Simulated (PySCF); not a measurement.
Screening by computed properties: pick the candidate that meets the target.

Each SMILES stands for a single optimised conformer of the isolated species, non-relativistic unless stated. Electronic properties by PySCF.

Dipoles, sizes and rotational constants follow the conformer. The torsions of the flexible species, by atom-mapped SMILES:
- `[NH2:1][Si@@:2]1([CH2:3][F:4])[CH2:5][SiH2:6][NH:7]1`: N1–Si2–C3–F4 47°, H–N1–Si2–C3 -179°, H–N1–Si2–C3 -37°
- `[PH2:1][SiH2:2][CH2:3][c:4]1[cH:5][cH:6][cH:7][o:8]1`: P1–Si2–C3–C4 44°, Si2–C3–C4–C5 121°, H–P1–Si2–C3 -93°, H–P1–Si2–C3 175°
- `[CH3:1][c:2]1[cH:3][cH:4][o:5][c:6]1[SiH2:7][PH2:8]`: O5–C6–Si7–P8 144°, H–P8–Si7–C6 -160°, H–P8–Si7–C6 -67°
- `[CH3:1][C:2]#[C:3][C@@H:4]1[CH2:5][O:6][Si@@H:7]1[PH2:8]`: H–P8–Si7–O6 180°, H–P8–Si7–O6 87°

The conformers of `[SiH3]O[SiH2]OCCS`, `CO[SiH2]OC[SiH2]S` and `N[Si@@H]1C[C@H](F)[SiH2]N1` aren't listed.

Problem. Wanted: HOMO energy below -7 eV (PBE0/def2-SVPD) and static isotropic polarisability below 104 au (PBE0/def2-SVPD), at GFN2-xTB geometries. Which candidate meets both?
A. `[SiH3]O[SiH2]OCCS`
B. `N[Si@@]1(CF)C[SiH2]N1`
C. `P[SiH2]Cc1ccco1`
D. `CO[SiH2]OC[SiH2]S`
E. `CC1=C([SiH2]P)OC=C1`

Solution. B. Computed values:
```
              species  HOMO energy  static isotropic polarisability
    CO[SiH2]OC[SiH2]S     -7.31 eV                         105.4 au
N[Si@@]1(CF)C[SiH2]N1     -7.18 eV                          89.0 au
    [SiH3]O[SiH2]OCCS     -6.79 eV                         101.7 au
  CC1=C([SiH2]P)OC=C1     -6.57 eV                         114.4 au
      P[SiH2]Cc1ccco1     -6.34 eV                         112.5 au
```

Problem. Wanted: lowest singlet excitation between 5.8 eV and 6 eV (TDDFT PBE0/def2-SVPD) and lowest triplet excitation (Tamm–Dancoff) above 5 eV (TDA PBE0/def2-SVPD), at GFN2-xTB geometries. Which candidate meets both?
A. `N[Si@@]1(CF)C[SiH2]N1`
B. `CC#C[C@@H]1CO[Si@@H]1P`
C. `P[SiH2]Cc1ccco1`
D. `O([SiH2]OCCS)[SiH3]`
E. `N[Si@@H]1C[C@H](F)[SiH2]N1`

Solution. A. Computed values:
```
                   species  lowest singlet excitation  lowest triplet excitation (Tamm–Dancoff)
    CC#C[C@@H]1CO[Si@@H]1P                    5.20 eV                                   4.79 eV
           P[SiH2]Cc1ccco1                    5.54 eV                                   3.84 eV
       O([SiH2]OCCS)[SiH3]                    5.67 eV                                   5.21 eV
     N[Si@@]1(CF)C[SiH2]N1                    5.93 eV                                   5.64 eV
N[Si@@H]1C[C@H](F)[SiH2]N1                    6.17 eV                                   5.86 eV
```

Cost: 7 timed runs behind this (TDDFT PBE0/def2-SVPD; inputs of 16 to 17 atoms) took 91 s to 1.9 min of wall time each (median 97 s), on one thread of Arm Neoverse N1. The hosts were shared, so the times are rough.
